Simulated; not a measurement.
CH4AlClO2. Total charge 0; spin multiplicity 1. The bonds changed during the relaxation, so this is another structure than the one it started from.

```tsv
atom	x (Å)	y (Å)	z (Å)
O1	-1.8039	0.7704	-1.4403
C2	-1.0621	0.2139	-0.5274
Cl3	-0.0402	-1.5057	2.0076
O4	0.1460	0.3767	-0.4705
Al5	1.3936	-0.3894	0.8372
H6	-1.2463	1.3054	-2.0289
H7	-1.6133	-0.4094	0.1808
H8	1.9267	0.9233	1.5456
H9	2.2995	-1.2852	-0.1041
```

**Question.** List the harmonic frequencies (cm⁻¹, unscaled) at PBE0-D4/def2-TZVP. (Estimate.)

**Answer.** The program gave: 94, 120, 120, 235, 317, 462, 501, 505, 684, 697, 733, 764, 1100, 1210, 1374, 1405, 1756, 1926, 1928, 3151, 3740.

**Question.** Is this a minimum?

**Answer.** Yes, all 21 modes are real.

**Question.** Give the ideal-gas thermochemistry at 298.15 K and 1 bar (rigid rotor, harmonic oscillator; point group Cs, symmetry number 1).

**Answer.** Zero-point energy 136.5 kJ/mol; H(298) − E = 157.5 kJ/mol; entropy 351.6 J/(mol·K), of which translation 167.5, rotation 115.9, vibration 68.1; G(298) − E = 52.7 kJ/mol. Modes under 100 cm⁻¹ are hindered rotations or soft bends, so the harmonic entropy is rough.

Wall-clock times of runs on this molecule (9 atoms): PBE0-D4/def2-TZVP relaxation, 24 s; PBE0-D4/def2-TZVP vibrational analysis, 95 s. They ran on 4 threads of AMD EPYC 7B13. The hosts were shared with other jobs. The program was a development build.
